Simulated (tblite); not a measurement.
Species: C6H6BF2N.
Numbering: `[NH2:1][c:2]1[cH:3][cH:4][cH:5][c:6]([B:7]([F:8])[F:9])[cH:10]1` (hydrogens: H11, H12 on N1; H13 on C3; H14 on C4; H15 on C5; H16 on C10)

Computed with GFN2-xTB (tblite), gas phase: Langevin dynamics at 200 K from the optimised GFN2-xTB geometry, time step 0.5 fs, friction 0.01 fs⁻¹, 2000 steps.

The start geometry, which sets the zero of energy:
```
atom  x, y, z in Å
N1      2.506   -0.788    0.155
C2      1.278   -0.169    0.107
C3      1.182    1.226    0.108
C4     -0.047    1.844   -0.012
C5     -1.202    1.094   -0.137
C6     -1.139   -0.305   -0.139
B7     -2.424   -1.160   -0.275
F8     -2.416   -2.484   -0.259
F9     -3.632   -0.642   -0.414
C10     0.109   -0.918   -0.013
H11     3.277   -0.247    0.510
H12     2.514   -1.762    0.405
H13     2.082    1.817    0.203
H14    -0.103    2.923   -0.005
H15    -2.162    1.577   -0.233
H16     0.169   -1.996   -0.011
```

**Question.** These frames come from the run, each turned onto the start geometry. Order them by potential energy, lowest first.
A.
```
atom  x, y, z in Å
N1      2.488   -0.756    0.408
C2      1.281   -0.144    0.175
C3      1.153    1.217    0.038
C4     -0.109    1.811    0.050
C5     -1.225    1.061   -0.193
C6     -1.126   -0.322   -0.255
B7     -2.394   -1.118   -0.301
F8     -2.463   -2.377    0.088
F9     -3.563   -0.589   -0.697
C10     0.116   -0.911   -0.044
H11     3.357   -0.249    0.450
H12     2.634   -1.785    0.181
H13     2.090    1.735    0.073
H14    -0.157    2.901    0.237
H15    -2.237    1.556   -0.253
H16     0.147   -2.023    0.032
```
B.
```
atom  x, y, z in Å
N1      2.507   -0.766    0.145
C2      1.270   -0.166    0.074
C3      1.202    1.237    0.058
C4     -0.044    1.814    0.021
C5     -1.196    1.071   -0.075
C6     -1.132   -0.341   -0.159
B7     -2.441   -1.181   -0.316
F8     -2.475   -2.511   -0.184
F9     -3.593   -0.578   -0.514
C10     0.119   -0.926   -0.017
H11     3.301   -0.230    0.531
H12     2.453   -1.747    0.432
H13     2.093    1.831    0.107
H14    -0.123    2.885    0.080
H15    -2.167    1.591   -0.212
H16     0.218   -1.973    0.017
```
C.
```
atom  x, y, z in Å
N1      2.499   -0.782    0.243
C2      1.293   -0.142    0.088
C3      1.185    1.236    0.025
C4     -0.028    1.847   -0.015
C5     -1.210    1.159   -0.120
C6     -1.139   -0.259   -0.225
B7     -2.407   -1.179   -0.306
F8     -2.299   -2.483   -0.191
F9     -3.641   -0.760   -0.426
C10     0.092   -0.880   -0.031
H11     3.220   -0.338    0.787
H12     2.514   -1.779    0.274
H13     2.077    1.845   -0.057
H14    -0.020    2.910    0.117
H15    -2.216    1.589   -0.142
H16     0.072   -1.975   -0.032
```
D.
```
atom  x, y, z in Å
N1      2.456   -0.810    0.322
C2      1.245   -0.194    0.173
C3      1.183    1.202    0.104
C4     -0.025    1.847   -0.018
C5     -1.164    1.080   -0.133
C6     -1.100   -0.291   -0.071
B7     -2.400   -1.157   -0.227
F8     -2.387   -2.412   -0.551
F9     -3.579   -0.611   -0.228
C10     0.114   -0.925    0.054
H11     3.289   -0.292    0.543
H12     2.565   -1.792    0.183
H13     2.033    1.842    0.174
H14    -0.248    2.944   -0.154
H15    -2.155    1.587   -0.277
H16     0.163   -2.011    0.094
```
E.
```
atom  x, y, z in Å
N1      2.432   -0.783    0.230
C2      1.235   -0.155    0.071
C3      1.162    1.220    0.219
C4     -0.029    1.851   -0.040
C5     -1.186    1.073   -0.251
C6     -1.115   -0.323   -0.261
B7     -2.379   -1.128   -0.207
F8     -2.368   -2.467   -0.063
F9     -3.558   -0.626   -0.288
C10     0.114   -0.936   -0.154
H11     3.260   -0.300    0.529
H12     2.405   -1.769    0.455
H13     2.031    1.841    0.268
H14    -0.140    2.923    0.032
H15    -2.131    1.587   -0.292
H16     0.258   -1.999   -0.261
```

**Answer.** B (0.152 eV), C (0.245 eV), E (0.306 eV), D (0.376 eV), A (0.473 eV).

In the order of the answer:

| t (fs) | E above start (eV) | largest force (eV/Å) | rms force component (eV/Å) | rms distance from start (Å) | rms bond change (Å) | bond most changed (Å) |
| --- | --- | --- | --- | --- | --- | --- |
| 25 | 0.152 | 1.31 | 0.480 | 0.066 | 0.016 | C5–H15 +0.031 |
| 250 | 0.245 | 1.49 | 0.484 | 0.133 | 0.014 | C5–C6 +0.024 |
| 475 | 0.306 | 1.88 | 0.597 | 0.125 | 0.020 | C6–B7 -0.050 |
| 750 | 0.376 | 2.15 | 0.754 | 0.137 | 0.024 | C4–H14 +0.048 |
| 925 | 0.473 | 2.06 | 0.782 | 0.177 | 0.028 | N1–H12 +0.057 |

What follows is the cost of the whole dynamics run. The run took 21 s on one thread of an Arm Neoverse N1, shared host with 64 logical CPUs at a one-minute load of 64, and the process peaked at 0.18 GiB of memory.
